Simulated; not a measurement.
The gradient vanishes at this geometry of BaH2.

```xyz
3

Ba     0.0000     0.0000     0.0000
H      0.0000     0.0000     2.3923
H      0.0000     0.0000    -2.3923
```
Charge 0, spin multiplicity 1.

Q: Is this stationary point a minimum or a saddle point for PBE/def2-TZVP with def2 ECPs, restricted? Give the evidence from the Hessian.

A: Saddle of order 2, 463i, 463i cm⁻¹. Harmonic wavenumbers (cm⁻¹): 463i, 463i, 873, 1095. The lowest imaginary mode moves mainly H2, H3. Stepping along it and relaxing lowers the energy by 0.55 eV: the bonds are kept, in a shape that is bent, 110° (that point against this one: Ba–H 2.26 against 2.39 Å; sorted bond angles differing by up to 70°), and the point group is then C2v (minimum).
